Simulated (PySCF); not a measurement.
## Heavy-atom effects in `InChI=1S/C3H7FTe/c1-3(4)5-2/h3H,1-2H3/t3-/m1/s1`

Geometry (Å), atoms numbered from 1 in this order:
```xyz
12

C     2.3802    0.5498    0.1895
Te    0.4845    1.5664    0.1954
C    -0.5936   -0.3198    0.3907
C    -2.0802   -0.1035    0.4872
F    -0.1408   -0.9893    1.4994
H     2.5513    0.0567   -0.7755
H     3.1657    1.2937    0.3745
H     2.3605   -0.1820    1.0067
H    -0.3249   -0.9211   -0.4930
H    -2.4638    0.3775   -0.4243
H    -2.5859   -1.0743    0.6080
H    -2.3322    0.5248    1.3542
```

Level of theory for the GIAO shieldings: PBE0/pcJ-1 (dyall-v2z on Te), gas phase, Gaussian nuclear model, PBE0-D3(BJ)/def2-SVP geometry (PySCF 2.14.0).

Equivalent atoms are averaged.

Isotropic shieldings, without relativity:
```json
{"atoms": "Te2", "σ (ppm)": "2556"}
{"atoms": "F5", "σ (ppm)": "361.8"}
{"atoms": "C1", "σ (ppm)": "187.3"}
{"atoms": "C3", "σ (ppm)": "85.8"}
{"atoms": "C4", "σ (ppm)": "159.8"}
{"atoms": "H6/H7/H8", "σ (ppm)": "29.78"}
{"atoms": "H9", "σ (ppm)": "25.19"}
{"atoms": "H10/H11/H12", "σ (ppm)": "29.63"}
```

**Question.** Give the shieldings of the two-component calculation and the changes.

**Answer.** 
```
      atoms  place against the nearest atom past Zn  scalar change  spin change  σ, full (ppm)
        Te2                                  itself           -151        +1132           3537
         F5                            2 bonds away           -3.4         +5.0          363.4
         C1                                  bonded           -3.8        +23.2          206.8
         C3                                  bonded           -2.9        +29.5          112.4
         C4                            2 bonds away           +0.2         -0.4          159.6
   H6/H7/H8                            2 bonds away          -0.08        -0.62          29.08
         H9                            2 bonds away          -0.04        -0.57          24.57
H10/H11/H12                            3 bonds away          -0.01         0.00          29.62
```

Scalar change: spin-free X2C less non-relativistic. Spin change: spin–orbit X2C less spin-free X2C; at a heavy nucleus it also holds the spin-dependent field terms, which shield all compounds of the element alike (a few ppm at F already). Among H and C the largest spin change is at C3 (bonded): shielded by 29.5 ppm, so its chemical shift falls against a spin-free estimate.

**Question.** How much does spin–orbit coupling lower the total energy, and what happens to the HOMO–LUMO gap?

**Answer.** With screened-nuclear spin–orbit coupling the energy falls by 29.6 eV, nearly all of it in the cores of the heavy atoms; the gap stays at 5.26 eV.

Time and hardware: 3 timed runs behind this (PBE0/pcJ-1 Te:dyall-v2z NMR shielding; inputs of 12 atoms) took 61 s to 3.9 min of wall time each, on one thread of Arm Neoverse V2. The hosts were shared, so the times are rough.
